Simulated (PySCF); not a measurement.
# An excited-state table with gaps

Compound: C2AuNOS (singlet state).
SMILES: `[O+]#[C-]->[Au][N]=C=S`

The calculation used TDDFT CAM-B3LYP/def2-SVPD, vertical, gas phase, core orbitals frozen in the response, def2 core potentials past Kr (PySCF 2.14.0, density-fitted response routines). Geometry: PBE0-D3(BJ)/def2-SVP; no solvent, vibrations or thermal averaging. Spin–orbit coupling is left out.

Orbital energies (eV): HOMO-3 -11.88, HOMO-2 -11.02, HOMO-1 -7.97, HOMO -7.97, LUMO -1.76, LUMO+1 -1.76, LUMO+2 1.17.

Lowest singlets, with some entries withheld (?). The highest level found (6.28 eV, f 0.0000 so far) is left out, since the window may have cut off a degenerate partner. Orbitals of the list HOMO-3 to LUMO+2 that lie within 0.01 eV of each other are written together with a slash and their weights summed (≥ marks a lower bound); for degenerate orbitals outside that list single weights are arbitrary.

```
state  E (eV)       f              main configurations (H = HOMO, L = LUMO)
   S1    3.78       ?                                                     ?
   S2    3.85  0.0000                                    H-1/H→L/L+1 (≥77%)
   S3    3.85  0.0000                                    H-1/H→L/L+1 (≥77%)
   S4       ?   0.715                                                     ?
   S5    5.51       ?                                      H-2→L/L+1 (≥95%)
   S6    5.51       ?                                      H-2→L/L+1 (≥95%)
   S7    5.72  0.0000                                                     ?
   S8       ?       ?  H-1/H→L+7 (≥21%), H-1/H→L+6 (≥20%), H-1/H→L+3 (≥16%)
   S9       ?       ?  H-1/H→L+7 (≥21%), H-1/H→L+6 (≥20%), H-1/H→L+3 (≥16%)
```

**Question.** What stands in place of each question mark?

**Answer.** 
- S1: f = 0.0000; H-1/H→L/L+1 (≥70%)
- S4: E = 4.68 eV; H-1/H→L/L+1 (≥76%)
- S5: f = 0.042
- S6: f = 0.042
- S7: H-1/H→L+7 (≥21%), H-1/H→L+6 (≥20%), H-1/H→L+3 (≥17%)
- S8: E = 5.91 eV; f = 0.0000
- S9: E = 5.91 eV; f = 0.0000

**Question.** What is the mean static polarisability from the same response equations?

**Answer.** 99.9 au (14.80 Å³), with principal values 55.3, 55.3 and 189.0 au.

**Question.** Where do the lowest triplets lie (Tamm–Dancoff)?

**Answer.** T1 3.59 eV, H-1/H→L/L+1 (≥65%); T2 3.69 eV, H-1/H→L/L+1 (≥73%); T3 3.69 eV, H-1/H→L/L+1 (≥73%). E(S1) − E(T1) = +0.19 eV.

**Question.** How far apart are S2 and S7, in eV and cm⁻¹?

**Answer.** 5.724 − 3.850 = 1.874 eV, or about 15120 cm⁻¹.

All these states lie below the vertical ionisation energy of 8.75 eV (ΔSCF).

Cost: the TDDFT CAM-B3LYP/def2-SVPD run behind this (6 atoms in its input) took 53 s of wall time on one thread (processor not recorded).
